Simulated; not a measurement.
Cost and result up the ladder for mer-MoBr3(py)3 (C15H15Br3MoN3) (37 atoms). Total charge 0; quartet. Geometry: PBE-D4/def2-SVP.

| atom | x (Å) | y (Å) | z (Å) |
| --- | --- | --- | --- |
| Br1 | -2.675 | -0.257 | 0.591 |
| Br2 | 2.088 | 1.665 | 0.657 |
| Br3 | -1.082 | 2.601 | 2.307 |
| C4 | 1.126 | -0.487 | -1.748 |
| C5 | 1.551 | -1.457 | -2.660 |
| C6 | 1.158 | -2.791 | -2.475 |
| C7 | 0.338 | -3.097 | -1.378 |
| C8 | -0.065 | -2.071 | -0.519 |
| C9 | -1.498 | 1.585 | -2.076 |
| C10 | -1.792 | 2.370 | -3.194 |
| C11 | -1.366 | 3.706 | -3.221 |
| C12 | -0.659 | 4.204 | -2.117 |
| C13 | -0.394 | 3.360 | -1.036 |
| C14 | 1.343 | -1.208 | 2.409 |
| C15 | 1.674 | -2.077 | 3.452 |
| C16 | 0.767 | -2.255 | 4.507 |
| C17 | -0.443 | -1.548 | 4.473 |
| C18 | -0.712 | -0.701 | 3.394 |
| Mo19 | -0.332 | 0.797 | 0.707 |
| N20 | 0.323 | -0.780 | -0.691 |
| N21 | -0.805 | 2.065 | -1.013 |
| N22 | 0.167 | -0.532 | 2.372 |
| H23 | 1.449 | 0.561 | -1.828 |
| H24 | 2.194 | -1.160 | -3.500 |
| H25 | 1.484 | -3.578 | -3.172 |
| H26 | -0.002 | -4.124 | -1.184 |
| H27 | -0.746 | -2.258 | 0.324 |
| H28 | -1.844 | 0.544 | -1.992 |
| H29 | -2.359 | 1.930 | -4.026 |
| H30 | -1.587 | 4.350 | -4.086 |
| H31 | -0.309 | 5.245 | -2.082 |
| H32 | 0.159 | 3.702 | -0.150 |
| H33 | 2.038 | -1.007 | 1.580 |
| H34 | 2.642 | -2.597 | 3.432 |
| H35 | 1.003 | -2.929 | 5.345 |
| H36 | -1.186 | -1.643 | 5.277 |
| H37 | -1.647 | -0.128 | 3.321 |

The program on 4 threads of AMD EPYC 7R13 on a shared host and a share (37 GiB) of an NVIDIA H100 80GB HBM3. Times are rough, and most runs start from the orbitals of an earlier one. CAM-B3LYP-D4/def2-TZVP serves as the yardstick here, not as an exact answer. Differences are given only for rows in sets of like size (and for xTB, whose basis is part of the method), since another set adds its own error. Binding counts from free atoms at the same level (Br doublet, C triplet, Mo septet, N quartet, H doublet; other spins of the atoms weren't run), without zero-point energy or a counterpoise term.

In the def2 sets Mo takes a core potential; there is no spin–orbit coupling. Single mean-field runs in def2-SVP, def2-TZVP are fitted with def2-universal-jkfit. No other spin state of charge 0 was run.

Run but left out: HF/STO-3G, MP2/def2-SVP (⟨S²⟩ 5.30 to 6.74, where a pure state has 3.75).

```csv
level,functions,wall time,binding energy per atom (eV),difference from CAM-B3LYP-D4/def2-TZVP (eV)
PBE-D4/def2-SVP,454,4.6 s,5.03,–
PBE0-D4/def2-SVP,454,6.5 s,4.90,–
r2SCAN-D4/def2-TZVP,832,7.5 s,4.78,0.01
PBE-D4/def2-TZVP (with forces),832,9 s,4.95,0.18
CAM-B3LYP-D4/def2-TZVP,832,10 s,4.77,0.00
PBE0-D4/def2-TZVP,832,10 s,4.82,0.05
```
